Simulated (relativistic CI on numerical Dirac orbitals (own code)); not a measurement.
Energy levels of Lr35+

Computed by Dirac-Coulomb-Breit CI, separate exchange-only KLI orbitals for each configuration, QED by a radiative potential, unscaled Slater integrals (own radial code, finite nucleus).

CI space (outside the closed core [Kr] 4d10 4f14): 5s²5p⁶, 5s²5p⁵5d, 5s²5p⁵5f, 5s5p⁶5d, 5s²5p⁵5g, 5s5p⁶5f, 5s²5p⁵6s, 5s5p⁶5g, 5p⁶5d², 5p⁵5d³, 5p⁵5d²5f, 5p⁵5d²5g, 5p⁵5d²6s. Double excitations out of closed p, d and f shells are left out; levels of such configurations are missing from the list, as are those of other unlisted configurations, and high levels can miss mixing partners.

```csv
No.,Configuration,Term,J,E (eV),%,Landé g,Lifetime (s)
1,5s²5p⁶,¹S,0,0.000,100,,
2,5s²5p⁵5d,³P°,0,131.487,100,,
3,5s²5p⁵5d,³P°,1,135.599,69,1.193,9.49e-11
4,5s²5p⁵5d,³F°,3,137.412,56,1.069,1.70e-02
5,5s²5p⁵5d,³D°,2,138.441,54,1.075,7.28e-03
6,5s²5p⁵5d,³F°,4,159.355,100,1.247,1.61e-05
7,5s²5p⁵5d,¹D°,2,161.362,47,1.202,9.16e-06
8,5s²5p⁵5d,³D°,3,165.453,69,1.230,8.93e-06
9,5s²5p⁵5d,¹P°,1,179.777,54,0.953,6.65e-13
10,5s²5p⁵5d,³F°,2,280.460,73,0.766,2.97e-08
11,5s²5p⁵5d,¹P°,1,294.765,45,0.845,2.18e-13
12,5s²5p⁵5d,³P°,2,306.045,45,1.277,2.90e-08
13,5s²5p⁵5d,³F°,3,307.732,43,1.108,2.87e-08
14,5s²5p⁵5f,³D,1,332.252,95,0.497,1.33e-12
15,5s²5p⁵5f,³D,2,336.613,69,1.024,1.09e-12
16,5s²5p⁵5f,³G,4,338.788,56,1.037,7.97e-13
17,5s²5p⁵5f,³F,3,340.738,56,1.029,7.91e-13
18,5s²5p⁵5f,³G,5,343.065,100,1.197,9.99e-13
19,5s²5p⁵5f,¹F,3,344.809,52,1.112,1.10e-12
20,5s²5p⁵5f,³F,4,348.239,69,1.172,9.69e-13
21,5s²5p⁵5f,¹D,2,351.162,63,0.921,1.10e-12
22,5s5p⁶5d,³D,1,384.525,95,0.496,2.57e-13
23,5s5p⁶5d,³D,2,385.868,67,1.110,3.07e-13
24,5s²5p⁵6s,³P°,2,390.652,100,1.497,2.69e-09
25,5s²5p⁵6s,¹P°,1,392.485,66,1.166,3.66e-13
26,5s5p⁶5d,³D,3,406.906,97,1.323,3.26e-13
27,5s5p⁶5d,¹D,2,412.491,71,1.045,3.28e-13
28,5s²5p⁵5f,³G,3,483.326,72,0.824,7.88e-13
29,5s²5p⁵5f,³F,2,488.581,44,0.886,7.59e-13
30,5s²5p⁵5f,³D,3,490.853,52,1.199,7.96e-13
```

Energies count from the lowest computed level; ° marks odd parity; lifetimes are radiative, by E1, M1, E2, M2, E3 decay to levels of this space only; some are left blank where a channel outside the calculation adds to the decay or the decay crosses a small, uncertain gap.

The mean weight of the leading LS term, summed over parents, in these 30 levels is 69 %, and that of the leading jj configuration (from the same eigenvectors) 97 %, so jj coupling describes them better and the LS labels are nominal.

At this charge energies of transitions that change n are usually good to better than 1 %, and those within a shell (Δn = 0) to a few per cent.

LS names give the leading component of a level, which can be under half, so a name can repeat, a term be missing and a line seem to break the LS rules.

Run time: the run behind this took 1.6 s of wall time on one thread of Arm Neoverse V1. The host was shared with other jobs.
